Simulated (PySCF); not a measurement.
Al2(mu-NH2)2(F)4 (Al2F4H4N2), SMILES [Al]([F])([F])[NH2].[F][Al]([F])[NH2] (of the two monomers; the molecule is their bridged dimer), neutral, multiplicity 1.

Geometry: B3LYP-D3(BJ)/def2-SVP. The isomer is the one that the SMILES or the coordinates give; other isomers of the formula were not compared. Other conformers were not sampled.

Calculation: B3LYP-D3(BJ)/def2-SVP (PySCF).

Frequencies are harmonic and unscaled.

Computed normal modes with their intensities:
| mode | ν (cm⁻¹) | IR (km/mol) | moving atoms (share of kinetic energy) |
|---|---|---|---|
| 1 | 49 | 10.4 | F 80 %, N 15 % |
| 2 | 103 | 0.0 | F 99 % |
| 3 | 129 | 0.0 | F 66 %, Al 30 % |
| 4 | 162 | 0.0 | F 94 % |
| 5 | 194 | 0.0 | N 40 %, H 30 %, F 29 % |
| 6 | 224 | 0.7 | H 44 %, N 25 %, F 20 %, Al 11 % |
| 7 | 226 | 81.5 | F 52 %, N 25 %, Al 19 % |
| 8 | 226 | 76.8 | F 71 %, Al 16 %, N 12 % |
| 9 | 254 | 0.0 | Al 49 %, F 31 %, N 11 %, H 9 % |
| 10 | 380 | 0.0 | Al 49 %, F 41 %, N 8 % |
| 11 | 497 | 0.0 | N 57 %, Al 31 %, H 12 % |
| 12 | 530 | 19.5 | N 44 %, H 23 %, F 18 %, Al 15 % |
| 13 | 548 | 0.0 | H 70 %, N 29 % |
| 14 | 611 | 0.0 | N 76 %, F 11 %, H 10 % |
| 15 | 648 | 248.7 | Al 47 %, N 44 % |
| 16 | 663 | 37.7 | H 54 %, N 33 %, F 13 % |
| 17 | 764 | 71.9 | F 61 %, Al 27 %, H 11 % |
| 18 | 765 | 0.0 | H 99 % |
| 19 | 789 | 0.0 | H 83 %, F 15 % |
| 20 | 813 | 0.0 | F 53 %, Al 44 % |
| 21 | 852 | 0.0 | H 76 %, N 23 % |
| 22 | 883 | 652.2 | H 62 %, N 27 %, Al 8 % |
| 23 | 961 | 0.0 | Al 52 %, F 36 %, H 13 % |
| 24 | 962 | 309.5 | Al 55 %, F 40 % |
| 25 | 1543 | 113.6 | H 91 %, N 9 % |
| 26 | 1553 | 0.0 | H 93 % |
| 27 | 3490 | 89.4 | H 95 % |
| 28 | 3492 | 0.0 | H 95 % |
| 29 | 3559 | 105.0 | H 92 %, N 8 % |
| 30 | 3560 | 0.0 | H 92 %, N 8 % |
